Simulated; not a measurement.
Species: Al12N+ (charge 1, multiplicity 1).

### Question
Give a relaxed geometry from B3LYP-D3(BJ)/def2-SVP.

### Answer
The end point of a relaxation started from an N-centred icosahedron, which kept that shape; this does not show it to be a vibrational minimum or the lowest isomer.
Z-matrix (Å, degrees):
```
N
Al 1 2.5569
Al 1 2.5569 2 116.56
Al 1 2.5570 2 116.56 3 144.00
Al 1 2.5571 2 116.56 3 72.00
Al 1 2.5571 2 63.44 3 -108.00
Al 1 2.5571 2 116.56 6 -36.00
Al 1 2.5571 2 63.43 6 -144.00
Al 1 2.5572 2 63.44 8 -144.00
Al 1 2.5572 2 116.57 8 180.00
Al 1 2.5572 3 63.44 9 144.00
Al 1 2.5573 2 63.44 8 -72.00
Al 1 2.5574 2 63.44 8 72.00
```
